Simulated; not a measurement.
Calculated with an electronic-structure code (gas phase, PBE0-D4/def2-TZVP geometries, no zero-point term in ΔE). CCSD(T)/CBS is the MP2 limit (def2-TZVPP, def2-QZVPP) plus CCSD(T) − MP2 in def2-TZVPP, frozen cores. DFT in def2-TZVPP. B3LYP here is the variant with VWN-RPA as its local correlation; programs differ in this. For Ti outer-core shells are correlated without core-valence functions, which leaves a few kJ/mol of doubt a bond. Scalar relativity is left out up to krypton. One conformer a species, not always the lowest.

Consider the redistribution: `O[Si](O)(O)[O][Al]([F])[Cl]` + `C[O][Ti]([O]C)([O]C)[O]C` → `C[O][Ti]([O]C)([O]C)[O][Si](O)(O)O` + `C[O][Al]([F])[Cl]`.

```
             level  ΔE (kcal/mol)  difference from CCSD(T)/CBS
           PBE0-D4            0.6                          0.1
          B3LYP-D4            0.5                          0.0
            r2SCAN            1.6                          1.1
              PBE0            1.5                          1.0
             B3LYP            1.8                          1.3
     HF/def2-TZVPP            1.5                          1.0
SCS-MP2/def2-TZVPP            0.5                          0.0
   CCSD/def2-TZVPP            0.4                         -0.1
CCSD(T)/def2-TZVPP            0.3                         -0.2
SCS-MP2/def2-QZVPP            0.7                          0.2
       CCSD(T)/CBS            0.5                            0
```

Largest T1 diagnostic among the species: 0.021, so the coupled-cluster value is less sure than usual.

In def2-TZVPP, CCSD(T) changes the Hartree–Fock value by −1.2 kcal/mol (the triples alone add −0.1 kcal/mol) and MP2 changes it by −1.0 kcal/mol. The D4 term adds −1.3 kcal/mol with B3LYP and −0.9 kcal/mol with PBE0; it sums over pairs of atoms, weighted by their polarisabilities, and B3LYP, whose exchange is more repulsive, gets the larger term.

CCSD(T)/CBS has its own doubt, a few kJ/mol and more with outer-core shells, so smaller differences from it don't rank the levels.

Wall times of runs on species here (8 to 24 atoms): PBE0-D4/def2-TZVPP single point (4 runs), 2.5 to 15 s each on 2 to 11 threads, plus one NVIDIA H100 GPU for 2 of the runs; MP2/def2-QZVPP single point (4 runs), 6.5 to 25 s each on 2 to 11 threads, plus one NVIDIA H100 GPU for 3 of the runs; PBE0-D4/def2-TZVP relaxation (4 runs), 30 to 91 s each on 2 to 11 threads, plus one NVIDIA H100 GPU for 3 of the runs; PBE0-D4/def2-TZVP vibrational analysis (2 runs), 2.7 to 2.8 min each on 2 threads, plus one NVIDIA H100 GPU for one of the runs. The processor was AMD EPYC 7R13 (where recorded). Some hosts and some GPUs were shared, and the program was a development build.
